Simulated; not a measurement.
All-electron atom: V in [Ar] 3d3 4s2. Calculated with a radial shooting solver on a logarithmic mesh with Libxc functionals: Dirac Kohn-Sham, PBE, spin-unpolarised, spherical densities, finite nucleus; open shells fill j = l - 1/2 first; Fermi nuclear charge, rms radius 3.6002 fm.

Spin-orbit splittings of the eigenvalues, e(l+1/2) - e(l-1/2), with zeta = 2 splitting/(2l+1) and mean radii in bohr:

| shell | occ. | splitting (eV) | zeta (eV) | <r> j=l-1/2 | <r> j=l+1/2 |
|---|---|---|---|---|---|
| 2p | 6 | 7.099 | 4.733 | 0.2722 | 0.2750 |
| 3p | 6 | 0.8314 | 0.5543 | 1.011 | 1.020 |
| 3d | 3 | 0.06552 | 0.02621 | 1.447 | 1.453 |
| 4p | 0 | 0.03096 | 0.02064 | 4.699 | 4.739 |

Cost: the run behind this needed 0.1 s of wall time on one thread (processor not recorded).
